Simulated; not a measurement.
The numbers below are computed, except where a source is named.
All-electron atom: Fr XLIX in [Kr] 4d3 (the NIST ground configuration).

Code: a radial shooting solver on a logarithmic mesh with Libxc functionals. Model: Dirac Kohn-Sham, relativistic LDA (MacDonald-Vosko exchange, VWN5 correlation), spin-unpolarised, spherical densities, finite nucleus; open shells fill j = l - 1/2 first; Fermi nuclear charge, rms radius 5.6951 fm.

Energy parts (hartree):
total: -22635.7381
kinetic: 27127.3608
electron-nucleus: -54139.6916
Hartree: 4643.4993
exchange-correlation: -266.9066

Orbitals (lengths in bohr, moments of r in powers of bohr; <r^-3> diverges for s and p1/2):
orbital  occ.  eigenvalue (hartree)  <r^-3>      <r^2>  small-component weight
1s1/2       2             -3775.794       -  0.0003088                1.11e-01
2s1/2       2             -763.1910       -   0.004580                2.59e-02
2p1/2       2             -738.7621       -   0.003189                2.60e-02
2p3/2       4             -633.3851   28610   0.004354                2.25e-02
3s1/2       2             -252.2272       -    0.02895                9.03e-03
3p1/2       2             -241.2777       -    0.02607                8.98e-03
3p3/2       4             -216.6744    7153    0.03184                7.98e-03
3d3/2       4             -199.1739    1268    0.02390                7.84e-03
3d5/2       6             -193.9723    1009    0.02544                7.58e-03
4s1/2       2             -115.9806       -     0.1163                3.91e-03
4p1/2       2             -111.1310       -     0.1138                3.83e-03
4p3/2       4             -103.1547    2394     0.1317                3.51e-03
4d3/2       3             -95.56421   419.6     0.1231                3.36e-03
4d5/2       0             -93.88894   329.9     0.1280                3.28e-03

The highest occupied level is 4d3/2 at -2600.4 eV. The density falls to 0.001 e/bohr^3 at r = 0.90 bohr. Summed over all electrons, <r^2> = 1.876 bohr^2, which gives a Langevin (diamagnetic) susceptibility term of -1.49 x 10^-6 cm^3/mol.

Cost: the run behind this took 0.1 s of wall time on one thread (processor not recorded).
